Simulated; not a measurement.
Reactions of AlH₅O₂Si, SMILES `O[SiH](O)[AlH2]`.

Program: an electronic-structure code. Geometries: PBE0-D4/def2-TZVP. ΔE: electronic, gas phase. CCSD(T)/CBS adds triple-zeta CCSD(T) − MP2 to the extrapolated MP2 energy (def2 sets, frozen cores). This one scheme is used for every species. For Ga, Ge, Se outer-core shells are correlated without core-valence functions, which leaves a few kJ/mol of doubt a bond. Scalar relativity is left out up to krypton. One conformer a species, not always the lowest.

(1) Order these by ΔE at CCSD(T)/CBS, lowest first. (An estimate is asked.)
A. `O[SiH](O)[AlH2]` + `C#CSC` → `O[SiH2][AlH2]` + `C#CSCO`
B. `O[SiH](O)[AlH2]` + `C[CH2][GeH3]` → `C[CH]([AlH2])[GeH3]` + `O[SiH2]O`
C. `O[SiH](O)[AlH2]` + `FB(S)Cl` → `O[SiH](F)[AlH2]` + `OB(S)Cl`
D. `O[SiH](O)[AlH2]` + `CN(C)[SiH]([SiH3])Cl` → `CN(C)[SiH](O)O` + `[AlH2][SiH]([SiH3])Cl`
E. `O[SiH](O)[AlH2]` + `C[SiH2]NPS` → `C[SiH2]N[PH][AlH2]` + `O[SiH](O)S`
F. `O[SiH](O)[AlH2]` + `[SiH3][SeH]` → `[AlH2][Se][SiH3]` + `O[SiH2]O`
G. `O[SiH](O)[AlH2]` + `[NH2][GaH][CH2]Cl` → `O[SiH](O)CCl` + `[NH2][GaH][AlH2]`
H. `O[SiH](O)[AlH2]` + `[AlH2][SiH2]O[SiH3]` → `[AlH2][O][SiH2][AlH2]` + `O[SiH](O)[SiH3]`

Largest T1 diagnostic: 0.015, for `[NH2][GaH][AlH2]`.

Results:

(1) F (-1.68 eV), E (-0.96 eV), H (-0.78 eV), G (-0.64 eV), C (-0.51 eV), D (-0.42 eV), B (-0.26 eV), A (+1.88 eV).

Wall times of runs on species here: PBE0-D4/def2-TZVP vibrational analysis (20 runs), 27 s to 9.1 min each. They ran on 2 to 8 threads of various AMD EPYC and Arm Neoverse processors (where recorded), plus one NVIDIA H100 GPU for one of the runs. Some shared hosts and GPUs; development build.
